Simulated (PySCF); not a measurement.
A species of formula C6H6F2 has this rotational fingerprint, computed with CAM-B3LYP/def2-SVPD in PySCF (dipole) on a GFN2-xTB geometry, gas phase:

```
Rotational constants : A = 3804, B = 1336, C = 1074 MHz
Dipole components    : |μa| = 2.03 D, |μb| = 1.41 D, |μc| = 0.23 D
Inertial defect      : -40.38 u·Å²
κ                    : -0.81
```

Question: Which structure is it? (One computed conformer of each.)
A. `[C@@H]1(C)/C(C=C1F)=C\F`
B. `[CH2:1]=[CH:2][C@@H:3]1[CH:4]=[C:5]([F:6])[C@H:7]1[F:8]` with C1–C2–C3–C4 -134°
C. `[CH2:1]=[CH:2]/[CH:3]=[CH:4]\[CH:5]=[C:6]([F:7])[F:8]` with C1–C2–C3–C4 180°, C3–C4–C5–C6 180°
D. `F[C@]12C=C[C@](F)(C1)C2`
E. `[CH2:1]=[CH:2]/[C:3]([F:4])=[CH:5]\[CH:6]=[CH:7]/[F:8]` with C1–C2–C3–F4 0°, C3–C5–C6–C7 180°

Answer: B. It is C=C[C@@H]1C=C(F)[C@H]1F, an asymmetric top, point group C1. The candidates at the same level (rigid rotor, commonest isotopes):

| SMILES | A (MHz) | B (MHz) | C (MHz) | μa (D) | μb (D) | μc (D) | Δ (u·Å²) | point group | rotor |
| --- | --- | --- | --- | --- | --- | --- | --- | --- | --- |
| C=C/C=C\C=C(F)F | 6538 | 786.5 | 702.0 | 1.55 | 0.13 | 0.00 | 0.00 | Cs | near-prolate asymmetric top |
| C=C/C(F)=C\C=C/F | 5502 | 902.2 | 775.1 | 0.31 | 2.62 | 0.00 | 0.00 | Cs | near-prolate asymmetric top |
| C=C[C@@H]1C=C(F)[C@H]1F | 3804 | 1336 | 1074 | 2.03 | 1.41 | 0.23 | -40.38 | C1 | asymmetric top |
| F[C@]12C=C[C@](F)(C1)C2 | 4264 | 1835 | 1596 | 0.00 | 0.79 | 0.00 | -77.33 | C2v | asymmetric top |
| C[C@H]1C(F)=C/C1=C/F | 4268 | 1314 | 1056 | 0.18 | 0.65 | 0.36 | -24.17 | C1 | asymmetric top |

`C[C@H]1C(F)=C/C1=C/F` has A 12 % too high; `F[C@]12C=C[C@](F)(C1)C2` has C 49 % too high; `C=C/C(F)=C\C=C/F` has A 45 % too high; `C=C/C=C\C=C(F)F` has A 72 % too high. No structure here is proved a minimum.

Timing: 5 timed runs behind this (TDDFT CAM-B3LYP/def2-SVPD; inputs of 14 atoms) took 41 to 81 s of wall time each (median 53 s), on one thread of various Arm Neoverse processors. The hosts were shared with other jobs.
